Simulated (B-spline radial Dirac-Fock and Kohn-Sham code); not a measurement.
In the model described below, an M1 (3s) vacancy in atomic moscovium, configuration [Rn] 5f14 6d10 7s2 7p3 (predicted ground configuration), lives for 0.030 fs, which corresponds to a natural width of 21.9 eV. Out of 1000 such holes, about 26 decay by emitting a photon, 872 by a Coster-Kronig transition that moves the hole within the M shell, and the rest by ordinary Auger emission. The strongest X-ray line is M1-M3 at 3582.2 eV, with 42 % of the radiative rate. The strongest electron group is M1-M3N7 near 2383 eV, with 20 % of the non-radiative rate. The Coster-Kronig yields by final subshell (the deeper hole where both stay in the shell) are M2 0.052, M3 0.596, M4 0.102, M5 0.122. Independent-particle models tend to overestimate Coster-Kronig rates.

These are calculated numbers from a radial B-spline solver; the model is a relativistic independent-particle model: LDA orbitals of the hole state, radiative multipoles to third order, Auger rates from the Coulomb interaction with a continuum orbital, Dirac-Fock energies.
